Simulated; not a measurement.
A correction line for HF/def2-SVP: atomisation energy

The atomisation energy (no zero-point term) in kJ/mol of 8 Al-containing molecules: x at HF/def2-SVP, y at CCSD(T)/CBS estimate. Shapes, held fixed at every level: PBE0-D4/def2-TZVP. Flexible molecules stand in one conformer, not always the lowest. Programs: an electronic-structure code.

| molecule | x (kJ/mol) | y (kJ/mol) |
| --- | --- | --- |
| AlH(CH3)2(OH2) | 3395 | 4506 |
| AlH(CH3)2(PH3) | 3414 | 4515 |
| C2H10AlN (SMILES C[NH+](C)[AlH3-]) | 3521 | 4687 |
| Al(CH3)2(OH)(OH2) | 3801 | 5153 |
| C2H8Al2F2 (SMILES [CH3][AlH-]1[F+][AlH-]([CH3])[F+]1) | 4021 | 5165 |
| C3H11AlO (SMILES C[OH+][AlH-]([CH3])[CH3]) | 4318 | 5691 |
| C4H7AlO3 (SMILES [CH3][Al-]1([OH])[O]C=CC=[O+]1) | 4771 | ? |
| C4H11AlN2 (SMILES CC1=[N+](C)[AlH2-][N]1C) | 5070 | 6875 |

Question: Fit y = c + s·x to the known rows and predict y for C4H7AlO3.

Answer: 
1. Means of the 7 rows: x = 3934.29, y = 5227.4.
2. Σ(Δx)² = 2194699, Σ(Δx·Δy) = 3036630, so the slope is 3036630/2194699 = 1.3836.
3. Intercept: 5227.4 − (1.3836) × 3934.29 = -216.1. The largest residual of the fit is 182.
4. C4H7AlO3: -216.1 + 1.3836 × 4771 = 6385 kJ/mol.

CCSD(T)/CBS estimate gives 6521 kJ/mol, so the prediction is off by -136 kJ/mol, within the largest residual. Uncorrected, HF/def2-SVP misses C4H7AlO3 by -1750 kJ/mol, and the other rows by 1293 on average. The line removes about 90 % of this miss. Hartree–Fock lacks correlation, which doesn't scale simply with the atomisation energy. Left out in turn, the other rows are missed by 114 kJ/mol on average. The CBS estimate extrapolates MP2 from def2-TZVPP and def2-QZVPP and adds CCSD(T) − MP2 in the triple-zeta set, cores frozen.

Time and hardware: 24 timed runs behind this (inputs of 13 to 18 atoms) took 3.5 s to 19 min of wall time each (median 20 s), on 2 to 4 threads of various AMD EPYC, Arm Neoverse and Intel Xeon processors, plus one NVIDIA H100 GPU for 8 of the runs. The hosts and some GPUs were shared with other jobs. The program was a development build.
